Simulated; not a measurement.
The numbers below are computed, except where a source is named.
Minus the highest occupied eigenvalue as an estimate of the ionisation energy, I40+ to I52+. The LB94 potential has the -1/r tail that LDA and GGA lack but no energy functional. Level of theory: scalar-relativistic Kohn-Sham, LB94 model potential, spin-polarised, spherical densities, finite nucleus; open shells are filled with parallel spins first (spin-orbit coupling, left out, can overturn this in heavy ions); Fermi nuclear charge, rms radius 4.75 fm (a radial shooting solver on a logarithmic mesh with Libxc functionals).

species,configuration,HOMO,-e(HOMO) (eV),<r> (bohr),"IE, NIST (eV)",kind
I40+,[Ne] 3s2 3p1,3p up,2876.4,0.270,2926,theory
I41+,[Ne] 3s2,3s,3111.5,0.277,3096,theory
I42+,[Ne] 3s1,3s up,3198.8,0.275,3185.5,semi-emp.
I43+,[Ne],2p,7406.0,0.100,7337,theory
I44+,[He] 2s2 2p5,2p down,7631.8,0.0993,7563,theory
I45+,[He] 2s2 2p4,2p down,7856.8,0.0985,7811,theory
I46+,[He] 2s2 2p3,2p up,8140.2,0.0975,8044,theory
I47+,[He] 2s2 2p2,2p up,8375.2,0.0967,8601,theory
I48+,[He] 2s2 2p1,2p up,8609.3,0.0959,8867,theory
I49+,[He] 2s2,2s,9202.7,0.111,9196,theory
I50+,[He] 2s1,2s up,9424.1,0.110,9421.1,theory
I51+,[He],1s,38691,0.0271,38717.0,theory
I52+,1s1,1s up,39638,0.0269,39721.5,theory

Reference values: NIST Atomic Spectra Database (exp. = measured, semi-emp. = semi-empirical, theory = theoretical value adopted there). Open shells are spherical and high-spin; term and fine-structure splittings are not resolved. Spin-orbit splitting is averaged out at the scalar-relativistic level.

Timing: 13 timed runs behind this took 0.02 to 0.11 s of wall time each (median 0.08 s), on one thread (processor not recorded).
